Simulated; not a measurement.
Basis-set extrapolation for `FB1NC1F` (PBE0-D4/def2-TZVP geometry, frozen core, the Gaussian-basis code of the program). Multiplicity 1, RHF reference.

|  | def2-TZVPP | def2-QZVPP |
| --- | --- | --- |
| HF | -317.206325 | -317.220589 |
| MP2 correlation | -0.951431 | -1.031493 |
| CCSD(T) correlation | -0.998874 | not run |

Energies in hartree. Use E(X) = E(∞) + A·exp(−7.88·√X) for Hartree–Fock and E(X) = E(∞) + B·X^(−2.97) for correlation, with X = 3 and 4, and add CCSD(T) minus MP2 of the smaller set to the MP2 limit.

Task: What is the CCSD(T) energy at the basis-set limit?

Result: HF limit: -317.220589 + (-0.014264) × 0.13774 = -317.22255. MP2 limit: -1.031493 + (-0.080062) × 0.74074 = -1.09080. Higher-order term: -0.998874 − (-0.951431) = -0.04744. Total: -318.36079 hartree, 97.6 kcal/mol below CCSD(T)/def2-TZVPP.

Wall-clock times of runs on this molecule (7 atoms): PBE0-D4/def2-TZVPP single point, 2.6 s; PBE0-D4/def2-TZVP vibrational analysis, 89 s. They ran on 2 threads of Arm Neoverse V1. The hosts were shared, and the program was a development build.
